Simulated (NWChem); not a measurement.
```tsv
	SMILES	formula	geometry optimised at
A	C/C=C\C	C4H8	B3LYP/6-31G* (spherical d)
B	[S]=[Nb]([OH])([F])[OH]	NbH2SO2F	PBE0/def2-SVP
C	C[O][Ge][SH]	CH4GeOS, singlet	PBE-D3(BJ)/def2-SVP
D	C=C(I)I	C2H2I2	PBE0/def2-SVP
```

### Question
Rank by dipole moment, lowest first, as NWChem gives it at PBE/def2-SVP; def2 core potentials past Kr. Flexible species stand in one conformer each, which need not be the lowest.

### Answer
A (0.25 D), D (0.86 D), C (1.96 D), B (2.49 D)
